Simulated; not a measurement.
C2H5BFN, SMILES `CN1BC1F` from Hartree–Fock to CCSD(T)

Z-matrix (Å, degrees):
```
C
N 1 1.430
H 1 1.092 2 110.2
H 1 1.094 2 110.4 3 -119.7
H 1 1.090 2 109.7 3 120.0
B 2 1.353 1 157.0 3 -116.7
C 2 1.418 1 135.2 3 60.4
H 6 1.182 2 144.7 1 -0.4
F 7 1.389 2 114.9 1 -68.2
H 7 1.089 2 118.9 1 61.8
```

The species carries charge 0 and has multiplicity 1. The geometry is a stationary point of PBE0-D4/def2-TZVP. Frozen core, restricted reference. CBS rows extrapolate triple and quadruple zeta; past MP2 they add the triple-zeta difference.

| basis | HF (Eh) | MP2 corr. | CCSD corr. | (T) | CCSD(T) total |
| --- | --- | --- | --- | --- | --- |
| def2-SVP | -256.98780 | -0.70466 | -0.74435 | -0.02175 | -257.75390 |
| def2-TZVPP | ? | -0.88557 | -0.91392 | ? | ? |
| def2-QZVPP | -257.29881 | ? | – | – | – |
| CBS(def2) | -257.30043 | -1.00147 | ? | as TZ | ? |

**Question.** Fill in the withheld values. (An estimate is asked.)

**Answer.** The calculation gave: def2-TZVPP HF (Eh): -257.28704; def2-TZVPP (T): -0.03616; def2-TZVPP CCSD(T) total: -258.23712; def2-QZVPP MP2 corr.: -0.95215; CBS(def2) CCSD corr.: -1.02982; CBS(def2) CCSD(T) total: -258.36641.

Wall-clock times of runs on this molecule (10 atoms): PBE0-D4/def2-SVP single point, 3 s; CCSD(T)/def2-SVP single point, 19 s; PBE0-D4/def2-TZVP relaxation, 82 s; PBE0-D4/def2-TZVP vibrational analysis, 9.2 min. They ran on 2 threads of AMD EPYC. The hosts were shared with other jobs. The program was a development build.
